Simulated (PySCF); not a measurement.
Calculated NMR parameters of COC(=O)c1oc([SiH3])cp1

```
Formula                               : C5H7O3PSi
SMILES                                : COC(=O)c1oc([SiH3])cp1
InChI                                 : InChI=1S/C5H7O3PSi/c1-7-4(6)5-8-3(10)2-9-5/h2H,1,10H3
Point group of the computed structure : C1
Carbon signals                        : 5
Proton signals                        : 3
```

Bonds (- single, = double, # triple, : aromatic): C1-O2, O2-C3, C3=O4, C3-C5, C5:O6, O6:C7, C7-Si8, C7:C9, C9:P10, P10:C5. C1 carries H11, H12, H13; Si8 carries H14, H15, H16; C9 carries H17.

PySCF 2.14.0 with density-fitted response routines calculation with GIAO HF/pcSseg-1 shieldings and coordinates at the PBE0-D3(BJ)/def2-SVP level; no solvent model, one computed conformer, equivalent nuclei averaged, relativity neglected.

Shifts are taken against calculated references (same method and geometry level): ¹H (σ = 31.69 ppm) and ¹³C (σ = 190.85 ppm) and ²⁹Si (σ = 393.43 ppm) against TMS; ³¹P (σ = 356.22 ppm) against H3PO4; ¹⁷O (σ = 333.31 ppm) against H2O.

| carbon | δC, type | δH (multiplicity) | HMBC from (2–3 bonds) | span of the C tensor (ppm) |
| --- | --- | --- | --- | --- |
| C1 | 49.0, CH3 | 3.80 (s) | – | 64 |
| C3 | 166.3, C | – | H11/H12/H13 | 168 |
| C5 | 202.8, C | – | H17 | 275 |
| C7 | 174.4, C | – | H17, H14/H15/H16 | 219 |
| C9 | 147.4, CH | 7.71 (m) | H14/H15/H16 | 245 |

Other nuclei:
| atoms | nucleus | environment | δ (ppm) | σ (ppm) |
| --- | --- | --- | --- | --- |
| H14/H15/H16 | ¹H | hydrogen on a silicon bonded to C | 4.34 | 27.35 |
| P10 | ³¹P | phosphorus bonded to 2 C, in a 5-membered ring | 193.2 | 163.0 |
| Si8 | ²⁹Si | silicon bonded to C, 3 H | -68.9 | 462.3 |
| O4 | ¹⁷O | ester carbonyl oxygen | 404.2 | -70.8 |
| O6 | ¹⁷O | aromatic ring oxygen | 353.4 | -20.1 |
| O2 | ¹⁷O | ester alkoxy oxygen | 133.0 | 200.4 |

δC 202.8, 174.4: substituted aromatic carbon next to the ring oxygen. δC 166.3: ester carbonyl carbon; lone-pair donation from the attached heteroatom keeps it upfield of a ketone carbonyl. δC 147.4: aromatic CH. δC 49.0: methyl carbon bonded to O; the inductive effect lowers its shielding. δH 3.80: hydrogen on a methyl carbon bonded to O; its carbon carries O, an electronegative neighbour.

Splittings by ³¹P in the carbon and heteronuclear signals aren't shown, as no couplings were computed. Shifts are as computed. Against solution values, carbons near 30 ppm lie about -0 ppm off and those near 130 ppm about +7 ppm. Of 1211 compounds with measured shifts, 218 miss one by over three times the rms of a fit or turn the order of signals round; such compounds aren't used in these exercises. Unscaled 17O shifts of doubly bonded oxygen tend to come out too high, by tens of ppm or more. Experimental scales use liquid or dissolved standards, which lie at an offset from isolated H2O (liquid H2O: subtract about 36 ppm) and H3PO4. No couplings were computed; multiplicities are counted from neighbouring protons, with m where these are inequivalent, close in shift, in a saturated or five-membered ring or joined by F or P, and br s for small geminal =CH2 splittings.

The HF/pcSseg-1 NMR shielding run behind this (17 atoms in its input) took 21 s of wall time on one thread of AMD EPYC 7R43, with a peak memory of 1.1 GiB. The host was shared with other jobs, which can slow a run.
